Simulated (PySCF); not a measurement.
## Rn: ionisation energy

Rn [Rn] (1S) → Rn⁺ [Xe] 4f14 5d10 6s2 6p5 (2P), as a difference of total energies. All numbers are calculated (PySCF 2.14, a scalar-relativistic core potential, in def2-SVP with the def2 core potential (60 electrons) (6s5p3d2f, 50 functions)). Correlated levels: valence: 5s2 5p6 5d10 frozen. The calculations carry no spin-orbit coupling.

| method | ionisation energy (eV) | difference from reference (eV) |
| --- | --- | --- |
| UHF | 10.763 | +0.015 |
| M06-2X | 11.553 | +0.805 |
| M06-L | 11.410 | +0.662 |
| MP2 (valence) | 11.495 | +0.747 |
| SCS-MP2 (valence) | 11.438 | +0.690 |
| CCSD (valence) | 11.430 | +0.682 |
| CCSD(T) (valence) | 11.464 | +0.716 |

Reference: 10.748 eV (measured; NIST Atomic Spectra Database, ionization energies).

The reference lies between the lowest fine-structure levels, while these numbers refer to the centres of the terms.

Errors of the correlated levels include the incompleteness of this basis and the frozen core.
